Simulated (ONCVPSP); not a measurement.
## Cutoff test, Np, ONCV

```json
{
  "Element": "neptunium",
  "Generator": "ONCVPSP 4.0.1",
  "Type": "optimised norm-conserving Vanderbilt (ONCV)",
  "Functional": "PW91",
  "Relativity": "fully relativistic",
  "Frozen core": "[Xe] 4f14 5d10",
  "Valence charge": "15",
  "Reference configuration": "5f4 6s2 6p6 6d1 7s1.5 7p0.5",
  "Partial waves": "6s+7s: rc 2.70 bohr, ncon 5, nbas 9, qcut 4.7 1/bohr, 2 projectors; 6p+7p: rc 2.80 bohr, ncon 4, nbas 7, qcut 4.3 1/bohr, 3 projectors, debl 2 Ha; 6d: rc 3.50 bohr, ncon 3, nbas 7, qcut 5 1/bohr, 2 projectors, debl 3.3 Ha; 5f: rc 1.55 bohr, ncon 4, nbas 8, qcut 12.5 1/bohr, 2 projectors, debl 3.4 Ha",
  "Local potential": "polynomial inside 1.00 bohr (lpopt 5, dvloc0 8 Ha)",
  "Core correction": "Teter function fitted to the true core (icmod 2), fcfact 0.6"
}
```

Open shells are filled in proportion to 2j + 1.

Q: For each optimised wave give the share of its norm inside rc, the residual kinetic energy above qcut (Ha) and the cutoffs (Ha) for errors of 10, 1, 0.1 and 0.01 mHa per electron.

A:

```json
{"wave": "6s", "norm inside rc": "0.988", "residual KE": "1.3e-05", "10 mHa": "5.2", "1 mHa": "8.0", "0.1 mHa": "9.5", "0.01 mHa": "12.6"}
{"wave": "7s", "norm inside rc": "0.158", "residual KE": "1.9e-05", "10 mHa": "3.0", "1 mHa": "7.7", "0.1 mHa": "9.7", "0.01 mHa": "13.5"}
{"wave": "6p j=3/2", "norm inside rc": "0.924", "residual KE": "4.5e-06", "10 mHa": "3.4", "1 mHa": "4.5", "0.1 mHa": "5.7", "0.01 mHa": "8.6"}
{"wave": "7p j=3/2", "norm inside rc": "0.035", "residual KE": "4.9e-06", "10 mHa": "2.3", "1 mHa": "3.5", "0.1 mHa": "4.9", "0.01 mHa": "8.6"}
{"wave": "p projector 3 j=3/2", "norm inside rc": "0.173", "residual KE": "6.6e-04", "10 mHa": "4.2", "1 mHa": "8.5", "0.1 mHa": "16.1", "0.01 mHa": "28.7"}
{"wave": "6p j=1/2", "norm inside rc": "0.972", "residual KE": "2.1e-06", "10 mHa": "4.9", "1 mHa": "6.3", "0.1 mHa": "7.5", "0.01 mHa": "8.9"}
{"wave": "7p j=1/2", "norm inside rc": "0.064", "residual KE": "3.0e-06", "10 mHa": "3.4", "1 mHa": "5.0", "0.1 mHa": "6.3", "0.01 mHa": "7.4"}
{"wave": "p projector 3 j=1/2", "norm inside rc": "0.181", "residual KE": "2.9e-04", "10 mHa": "5.0", "1 mHa": "6.3", "0.1 mHa": "13.9", "0.01 mHa": "28.6"}
{"wave": "6d j=5/2", "norm inside rc": "0.647", "residual KE": "1.2e-09", "10 mHa": "3.4", "1 mHa": "4.9", "0.1 mHa": "6.2", "0.01 mHa": "7.2"}
{"wave": "d projector 2 j=5/2", "norm inside rc": "0.180", "residual KE": "1.1e-06", "10 mHa": "5.9", "1 mHa": "8.7", "0.1 mHa": "10.4", "0.01 mHa": "11.4"}
{"wave": "6d j=3/2", "norm inside rc": "0.705", "residual KE": "7.6e-10", "10 mHa": "3.8", "1 mHa": "5.4", "0.1 mHa": "6.7", "0.01 mHa": "8.0"}
{"wave": "d projector 2 j=3/2", "norm inside rc": "0.186", "residual KE": "9.0e-07", "10 mHa": "6.2", "1 mHa": "9.0", "0.1 mHa": "10.5", "0.01 mHa": "11.4"}
{"wave": "5f j=7/2", "norm inside rc": "0.662", "residual KE": "4.5e-08", "10 mHa": "42.0", "1 mHa": "51.6", "0.1 mHa": "59.3", "0.01 mHa": "65.7"}
{"wave": "f projector 2 j=7/2", "norm inside rc": "0.104", "residual KE": "1.0e-07", "10 mHa": "43.0", "1 mHa": "53.5", "0.1 mHa": "61.9", "0.01 mHa": "68.2"}
{"wave": "5f j=5/2", "norm inside rc": "0.686", "residual KE": "3.0e-08", "10 mHa": "42.8", "1 mHa": "52.2", "0.1 mHa": "59.9", "0.01 mHa": "66.2"}
{"wave": "f projector 2 j=5/2", "norm inside rc": "0.106", "residual KE": "1.2e-07", "10 mHa": "43.6", "1 mHa": "54.0", "0.1 mHa": "62.3", "0.01 mHa": "68.6"}
```

The occupied waves need 52 Ha and 60 Ha for 1 and 0.1 mHa. Note: ghosts flagged at negative energy: s at -193.5 eV; GHOST(+) flagged for p3/2 at 21.9 eV, p1/2 at 52.8 eV, d5/2 at 93.4 eV, d3/2 at 101.8 eV. A true bound ghost makes a file unfit for plane-wave use.

Cost: the ONCVPSP run behind this needed 11 s of wall time on one thread (processor not recorded).
